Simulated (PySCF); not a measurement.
## Substituent effects on chemical shifts

Parent skeleton `[CH3:1][CH2:2][C:3](=[O:4])[CH2:5][SiH3:6]`; one hydrogen on atom 2 is replaced by X. Hydrogens on one atom are averaged.

Theoretical values (PySCF): σ from GIAO-PBE0/pcSseg-1, GFN2-xTB structure. No relativistic terms, one averaged value for each set of equivalent atoms, one computed conformer, isolated molecule.

Scale: 13C, 29Si, 1H against TMS; 17O against H2O (reference shieldings calculated alike).

Parent (X = H): C1 10.0, C2 39.0, C3 213.6, O4 647.6, C5 31.1, Si6 -65.8, H(C1) 1.06, H(C2) 2.44, H(C5) 2.24 ppm. Effects are Δδ = δ(X) − δ(H), positive for deshielding.

**Question.** Give Δδ (ppm) for X = C(S)CH3, CH2NH2, COCH3, CF3, CHO.

**Answer.** 
```tsv
X	SMILES	C1	C2	C3	O4	C5	Si6	H(C1)	H(C2)	H(C5)
C(S)CH3	CC(=S)[C@H](C)C(=O)C[SiH3]	+8.4	+39.7	-4.2	-22.1	-2.8	-2.9	+0.42	+2.46	+0.54
CH2NH2	C[C@H](CN)C(=O)C[SiH3]	+6.9	+19.7	+10.7	+30.3	-6.5	-15.6	+0.13	-0.47	-0.11
COCH3	CC(=O)[C@H](C)C(=O)C[SiH3]	+5.3	+30.1	-3.4	-14.0	-0.7	-2.2	+0.33	+1.34	+0.34
CF3	C[C@H](C(=O)C[SiH3])C(F)(F)F	+2.6	+14.3	-5.7	+12.3	+3.5	-1.8	+0.32	+0.87	+0.40
CHO	C[C@@H](C=O)C(=O)C[SiH3]	+2.1	+26.0	-7.7	-0.2	-2.2	-0.5	+0.38	+1.11	+0.43
```

**Question.** Which position responds most, and to which substituents?

**Answer.** O4: from -22.1 ppm with C(S)CH3 to +30.3 ppm with CH2NH2.

Unscaled 17O shifts of doubly bonded oxygen tend to come out too high, by tens of ppm or more. Experimental scales use liquid or dissolved standards, which lie at an offset from isolated H2O (liquid H2O: subtract about 36 ppm).

Run times: 6 timed runs behind this (PBE0/pcSseg-1 NMR shielding; inputs of 16 to 21 atoms) needed 16 s to 3.7 min of wall time each (median 2 min), on one thread of Intel Xeon 6975P-C or Intel Xeon at 2.5 GHz. The hosts were shared with other jobs, which can slow a run.
